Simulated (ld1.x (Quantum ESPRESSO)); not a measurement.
**Zr (Z = 40): PAW pseudisation with PBE, scalar-relativistic reference atom.**

Zr, PAW, made with ld1.x (Quantum ESPRESSO) 7.5 (PBE, scalar-relativistic). Core [Ar] 3d10 4s2, reference 4p6 4d2 5s1.75 5p0 (charge +0.25). Waves: 5s (bound): rcut 1.55, rcutus 1.65 bohr; 5s channel at 0.85 Ry: rcut 1.55, rcutus 1.65 bohr; 4p (bound): rcut 2.20, rcutus 2.45 bohr; 5p (bound, empty): rcut 2.20, rcutus 2.45 bohr; 4d (bound): rc 0.65 bohr; 4d channel at 3.3 Ry: rc 0.65 bohr. Local part: all-electron potential smoothed inside 0.65 bohr (lloc = -1). Core correction: a·sin(br)/r model core inside 0.50 bohr. Augmentation charge: BESSEL, radius 0.70 bohr.

All-electron outer shells of the reference configuration (PBE, scalar-relativistic, ld1.x):

| shell | level (eV) | outermost node (bohr) | outermost maximum (bohr) |
| --- | --- | --- | --- |
| 3d | -176.25 | – | 0.35 |
| 4s | -56.05 | 0.55 | 1.08 |
| 4p | -34.01 | 0.56 | 1.17 |
| 5s | -5.75 | 1.47 | 3.11 |
| 4d | -5.10 | 0.58 | 1.59 |
| 5p | -2.59 | 1.69 | 4.00 |

Question: Does this generation succeed?

Answer: No. ld1.x (Quantum ESPRESSO) 7.5 stopped with "invmat: error in DGETRF": a PAW channel has rcut = rcutus, so it is not pseudised and its block of the matrix B = ⟨φ|χ⟩ is zero.

Time and hardware: the calculation behind this lasted 0.09 s of wall time on one thread (processor not recorded).
